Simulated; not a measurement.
Al(F)(Me)2(NH3) (C2H9AlFN), SMILES N.[CH3][Al]([CH3])[F] (of its parts, which are bonded in the computed structure), neutral, multiplicity 1. Atoms are numbered in the order given.

```xyz
14

Al    -0.1466     0.1622     0.1519
F      0.5195     1.6667    -0.2738
C      0.3719    -0.5075     1.9269
H     -0.1824     0.0158     2.7250
H      1.4436    -0.3526     2.1423
H      0.1600    -1.5832     2.0606
C     -1.9202    -0.2117    -0.6113
H     -2.7089     0.3374    -0.0686
H     -2.1965    -1.2797    -0.5565
H     -2.0007     0.0964    -1.6684
N      1.0947    -0.9221    -1.0946
H      0.9517    -1.9315    -1.0497
H      2.0708    -0.7359    -0.8589
H      0.9571    -0.6318    -2.0640
```

Geometry optimised at PBE0-D3(BJ)/def2-SVP. The structure was generated by enumeration; whether it is a known compound was not checked.

Two levels are set side by side: PBE-D3(BJ)/def2-SVP and PBE0-D3(BJ)/def2-SVP. Each level has its own optimised geometry; the coordinates shown are those of the second. Differences are taken from unrounded values.

```csv
quantity,PBE0-D3(BJ)
mean bond length (Å),1.337
bond Al1–F2 (Å),1.700
bond Al1–C3 (Å),1.967
bond Al1–C7 (Å),1.967
bond Al1–N11 (Å),2.067
bond C3–H4 (Å),1.104
bond C3–H5 (Å),1.104
bond C3–H6 (Å),1.104
bond C7–H8 (Å),1.104
bond C7–H9 (Å),1.104
bond C7–H10 (Å),1.104
bond N11–H12 (Å),1.020
bond N11–H13 (Å),1.021
bond N11–H14 (Å),1.021
```

### Question
What does PBE-D3(BJ) give, and how far is it from PBE0-D3(BJ)? (An estimate is asked for; the answer gives what the named calculation found.)

### Answer

| quantity | PBE-D3(BJ) | PBE-D3(BJ) minus PBE0-D3(BJ) |
|---|---|---|
| mean bond length (Å) | 1.347 | 0.010 |
| bond Al1–F2 (Å) | 1.713 | 0.013 |
| bond Al1–C3 (Å) | 1.977 | 0.010 |
| bond Al1–C7 (Å) | 1.976 | 0.010 |
| bond Al1–N11 (Å) | 2.085 | 0.019 |
| bond C3–H4 (Å) | 1.112 | 0.008 |
| bond C3–H5 (Å) | 1.112 | 0.008 |
| bond C3–H6 (Å) | 1.112 | 0.008 |
| bond C7–H8 (Å) | 1.112 | 0.008 |
| bond C7–H9 (Å) | 1.112 | 0.008 |
| bond C7–H10 (Å) | 1.112 | 0.008 |
| bond N11–H12 (Å) | 1.030 | 0.009 |
| bond N11–H13 (Å) | 1.030 | 0.009 |
| bond N11–H14 (Å) | 1.030 | 0.009 |

GGA bonds tend to be longer and softer than those of functionals with exact exchange. Differences between two approximate levels are no errors against the true value.
